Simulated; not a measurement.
Correlation energies from several functionals, in hartree. Species: Sr36+ [He]; Pb3+ [Xe] 4f14 5d10 6s1; Si3+ [Ne] 3s1; Fr [Rn] 7s1; Pm33+ [Ar] 3d10. All-electron calculation, non-relativistic Kohn-Sham, LDA (Slater exchange, Perdew-Wang correlation), spin-polarised, spherical densities, point nucleus. Program: a radial shooting solver on a logarithmic mesh with Libxc functionals. Every spin shell is full or empty, so the densities are truly spherical. Functionals are evaluated on that one density, not self-consistently.

\begin{tabular}{lrrrrr}
functional & Sr36+ & Pb3+ & Si3+ & Fr & Pm33+ \\ \hline
PW92 & -0.28048 & -8.4089 & -0.90792 & -9.0785 & -3.4143 \\
Wigner & -0.11190 & -4.2863 & -0.54708 & -4.6672 & -1.5552 \\
Chachiyo & -0.27937 & -8.3192 & -0.89227 & -8.9818 & -3.3895 \\
PBE & -0.048223 & -4.9486 & -0.39987 & -5.3673 & -1.6260 \\
LYP & -0.049969 & -4.3575 & -0.45523 & -4.7048 & -1.5445 \\
AM05 & -0.24434 & -7.9320 & -0.81925 & -8.5644 & -3.1752 \\
OP (B88) & -0.082782 & -4.2829 & -0.44268 & -4.6139 & -1.5545 \\
revTPSS & -0.051022 & -4.9830 & -0.41085 & -5.4090 & -1.6414 \\
SCAN & -0.045586 & -4.9684 & -0.39853 & -5.4011 & -1.6070 \\
r2SCAN & -0.045586 & -4.9826 & -0.40217 & -5.4215 & -1.6160 \\
B95 & -0.10192 & -6.1607 & -0.48015 & -6.6749 & -2.2457 \\
Tao-Mo & -0.033588 & -4.8406 & -0.36216 & -5.2483 & -1.5674 \\
\end{tabular}

Run times: 5 timed runs behind this took 0.06 to 0.27 s of wall time each (median 0.13 s), on one thread (processor not recorded).
